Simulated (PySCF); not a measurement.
Structure with atom numbers: `[NH2:1][c:2]1[cH:3][cH:4][cH:5][n:6][cH:7]1`. Each H is labelled by its parent atom.

Theoretical values (PySCF 2.14.0 with density-fitted response routines): NMR shieldings at PBE0/pcSseg-1/GIAO, GFN2-xTB structure. A single conformation, gas phase, no relativistic terms, fast rotation and ring inversion assumed for equivalent nuclei.

Referencing at the same level of theory: 13C (σ = 186.93 ppm), 1H (σ = 31.72 ppm) against TMS; 15N (σ = 267.73 ppm) against NH3.

```json
{"atoms": "H(C4)", "nucleus": "1H", "count": "1", "δ (ppm)": "?"}
{"atoms": "C5", "nucleus": "13C", "count": "1", "δ (ppm)": "144.1"}
{"atoms": "C3", "nucleus": "13C", "count": "1", "δ (ppm)": "122.8"}
{"atoms": "C2", "nucleus": "13C", "count": "1", "δ (ppm)": "?"}
{"atoms": "H(C7)", "nucleus": "1H", "count": "1", "δ (ppm)": "8.29"}
{"atoms": "H(C5)", "nucleus": "1H", "count": "1", "δ (ppm)": "8.24"}
{"atoms": "C4", "nucleus": "13C", "count": "1", "δ (ppm)": "128.5"}
{"atoms": "C7", "nucleus": "13C", "count": "1", "δ (ppm)": "?"}
{"atoms": "N6", "nucleus": "15N", "count": "1", "δ (ppm)": "363.8"}
{"atoms": "H(C3)", "nucleus": "1H", "count": "1", "δ (ppm)": "6.94"}
{"atoms": "H(N1)", "nucleus": "1H", "count": "2", "δ (ppm)": "3.36"}
{"atoms": "N1", "nucleus": "15N", "count": "1", "δ (ppm)": "?"}
```

**Question.** Fill in the missing shifts.

**Answer.** 
- C2: 147.0 ppm, aromatic carbon bearing nitrogen; an ipso carbon deshielded by its heteroatom
- C7: 139.6 ppm, aromatic CH next to a ring nitrogen
- H(C4): 7.18 ppm, hydrogen on an aromatic CH; it sits in the deshielding region of the aromatic ring current
- N1: 69.9 ppm, aniline-type nitrogen

The OH or NH signal is concentration- and solvent-dependent in practice; the value given is the gas-phase one. Shifts are as computed. Against solution values, carbons near 30 ppm lie about +3 ppm off and those near 130 ppm about +5 ppm. Of 1211 compounds with measured shifts, 218 miss one by over three times the rms of a fit or turn the order of signals round; such compounds aren't used in these exercises. Experimental scales use liquid or dissolved standards, which lie at an offset from isolated NH3 (liquid NH3: subtract about 20 ppm). Unscaled 15N shifts of sp2 nitrogen come out 20 to 40 ppm too high even then.

Timing: the PBE0/pcSseg-1 NMR shielding run behind this (13 atoms in its input) took 15 s (wall time) on one thread (processor not recorded).
